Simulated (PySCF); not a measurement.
**Lu(mal)3 at several levels of theory**

Computed with PySCF 2.14.0 (density fitting, no spin-orbit coupling) at the geometry relaxed with BP86:

```xyz
25
Lu(mal)3 (singlet in the valence; each metal's 4f electrons, 14 of them, lie in its core potential, out of spins and levels)
Lu    0.0000    0.0000    0.0000
O     1.7426   -0.6732    1.2349
O     1.7426    0.6732   -1.2349
C     3.0089   -0.5943    1.0879
C     3.0089    0.5943   -1.0879
C     3.6835    0.0000    0.0000
H     3.6344   -1.0405    1.9002
H     3.6344    1.0405   -1.9002
H     4.7834    0.0000    0.0000
O    -0.2883    1.8458    1.2349
O    -1.4543    1.1725   -1.2349
C    -0.9898    2.9029    1.0879
C    -2.0191    2.3086   -1.0879
C    -1.8418    3.1900    0.0000
H    -0.9161    3.6677    1.9002
H    -2.7183    2.6272   -1.9002
H    -2.3917    4.1425    0.0000
O    -1.4543   -1.1725    1.2349
O    -0.2883   -1.8458   -1.2349
C    -2.0191   -2.3086    1.0879
C    -0.9897   -2.9029   -1.0879
C    -1.8417   -3.1900    0.0000
H    -2.7183   -2.6273    1.9002
H    -0.9161   -3.6677   -1.9002
H    -2.3917   -4.1426    0.0000
```

```
 level                                                          basis    state  HOMO (eV)  gap (eV)  charge on Lu1 (e)  population of f-type functions on Lu1 (polarisation alone where 4f lies in the core)  dipole about the centre of mass (D)  largest force component (eV/Å)
  BP86  Lu lcecp-1-SVP with ECP60, O def2-SVP, C def2-SVP, H def2-SVP  singlet      -5.88      3.10               1.03                                                                                  0.06                                 0.00                            0.01
revPBE                                                       the same  singlet      -5.73      3.12               1.07                                                                                  0.06                                 0.00                            0.14
r2SCAN                                                       the same  singlet      -6.03      3.44               1.23                                                                                  0.06                                 0.00                            0.59
 wB97X                                                       the same  singlet      -9.00      9.36               1.19                                                                                  0.07                                 0.00                            1.05
```

In the lcecp rows the 4f levels are missing from HOMO and gap, and the state counts the valence alone.

Charges are Mulliken's, which hang on the basis. The relaxation used the grid (50, 194), these runs (75, 302) or, all-electron (x2c bases, spin-free X2C Hamiltonian), (99, 590).

(1) What does BLYP with Lu lcecp-1-SVP with ECP60, O def2-SVP, C def2-SVP, H def2-SVP give here?

An lcecp potential fixes the number of 4f electrons, so in runs with it no electron can move into or out of that shell.

## Answers

(1) state singlet, HOMO (eV) -5.59, gap (eV) 3.08, charge on Lu1 (e) 0.95, population of f-type functions on Lu1 (polarisation alone where 4f lies in the core) 0.06, dipole about the centre of mass (D) 0.00, largest force component (eV/Å) 0.20. Time: 67 s on 8 threads of Arm Neoverse V1, on a shared host, from an already converged density.
